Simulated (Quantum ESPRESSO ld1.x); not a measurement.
Values are calculated unless marked as measured or tabulated.
The mean radii <r> (bohr) of the occupied orbitals of an atom or ion are listed with their occupations. Code: ld1.x of Quantum ESPRESSO 7.5. Model: non-relativistic Kohn-Sham, LDA (Slater exchange, Perdew-Wang correlation), spin-polarised, spherical densities, point nucleus.

| orbital | occ. | <r> |
|---|---|---|
| 1s up | 1 | 0.01644 |
| 1s down | 1 | 0.01644 |
| 2s up | 1 | 0.06882 |
| 2s down | 1 | 0.06882 |
| 2p up | 3 | 0.05802 |
| 2p down | 3 | 0.05802 |
| 3s up | 1 | 0.1714 |
| 3s down | 1 | 0.1714 |
| 3p up | 3 | 0.1625 |
| 3p down | 3 | 0.1625 |
| 3d up | 5 | 0.1408 |
| 3d down | 5 | 0.1408 |
| 4s up | 1 | 0.3661 |
| 4s down | 1 | 0.3661 |
| 4p up | 3 | 0.3655 |
| 4p down | 3 | 0.3654 |
| 4d up | 5 | 0.3617 |
| 4d down | 5 | 0.3616 |
| 4f up | 7 | 0.3487 |
| 4f down | 7 | 0.3487 |
| 5s up | 1 | 0.7555 |
| 5s down | 1 | 0.7548 |
| 5p up | 3 | 0.7878 |
| 5p down | 3 | 0.7869 |
| 5d up | 5 | 0.8755 |
| 5d down | 5 | 0.8746 |
| 6s up | 1 | 1.630 |
| 6s down | 1 | 1.637 |
| 6p up | 3 | 1.798 |
| 6p down | 3 | 1.805 |
| 5f up | 2 | 1.222 |
| 7p up | 1 | 3.923 |

Name the element and its charge. Open shells, if any, are filled with parallel spins first.

Answer. Z = 92, uranium, charge +3: U3+ in [Rn] 5f2 7p1. The 1s radius gives Z: for a bare nucleus <r> = 1.5/Z, 0.0163 bohr for Z = 92, and screening makes it slightly larger (0.01644 here). The occupations add up to 89, and the charge is Z minus that.

Cost: the run behind this took 0.74 s (wall time) on one thread (processor not recorded).
